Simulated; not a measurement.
Reaction (redistribution): `CC1BN1` + `CC(S)N[SiH3]` → `CC1NB1S` + `CCN[SiH3]`

Calculated with an electronic-structure code (gas phase, PBE0-D4/def2-TZVP geometries, no zero-point term in ΔE). CCSD(T)/CBS adds triple-zeta CCSD(T) − MP2 to the extrapolated MP2 energy (def2 sets, frozen cores). One conformer a species, not always the lowest.

```csv
species,HF/def2-QZVPP energy (Eh)
`CC1BN1`,-158.39665
`CC(S)N[SiH3]`,-822.00633
`CC1NB1S`,-555.98995
`CCN[SiH3]`,-424.45359
```

(1) Work out ΔE.

Largest T1 diagnostic among the species: 0.013.

Results:

(1) ΔE = (-555.98995) + (-424.45359) − (-158.39665) − (-822.00633) = -0.04056 Eh = -25.5 kcal/mol. CCSD(T)/CBS gives -22.8 kcal/mol.

The D4 term adds +1.5 kcal/mol with B3LYP and +0.7 kcal/mol with PBE0; it sums over pairs of atoms, weighted by their polarisabilities, and B3LYP, whose exchange is more repulsive, gets the larger term. In def2-TZVPP, CCSD(T) changes the Hartree–Fock value by +2.0 kcal/mol (the triples alone add +0.5 kcal/mol) and MP2 changes it by +1.9 kcal/mol.

B3LYP here is the variant with VWN-RPA as its local correlation; programs differ in this.

Wall times of runs on species here (10 to 14 atoms): PBE0-D4/def2-TZVPP single point (4 runs), 2.7 to 10 s each; PBE0-D4/def2-TZVP vibrational analysis (2 runs), 2.2 to 5 min each. They ran on 2 to 4 threads of various AMD EPYC and Arm Neoverse processors. The hosts were shared, so the times are rough. The program was a development build.
